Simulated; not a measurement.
Harmonic frequencies (cm⁻¹) at PBE0-D4/def2-TZVP from the program: 69, 115, 145, 162, 192, 196, 252, 342, 469, 501, 667, 698, 734, 760, 794, 859, 912, 1103, 1144, 1163, 1274, 1414, 1444, 1446, 1461, 1488, 1517, 2155, 2718, 3008, 3048, 3072, 3120, 3131, 3141, 3621.

Each molecule was computed in one conformer, which needn't be the lowest.

Question: Which molecule is it?
A. `NCC([SiH3])S`
B. `C#C[S][SnH]([GaH2])[CH2][SiH3]`
C. `CN[SiH](C)S`
D. `NC(S)C[SiH3]`

Answer: C.

Wall times of runs on species here: PBE0-D4/def2-TZVP vibrational analysis (4 runs), 3 to 4.4 min each. They ran on 2 to 4 threads of various AMD EPYC, Arm Neoverse and Intel Xeon processors (where recorded), plus one NVIDIA H100 GPU for one of the runs. Some shared hosts and GPUs; development build.
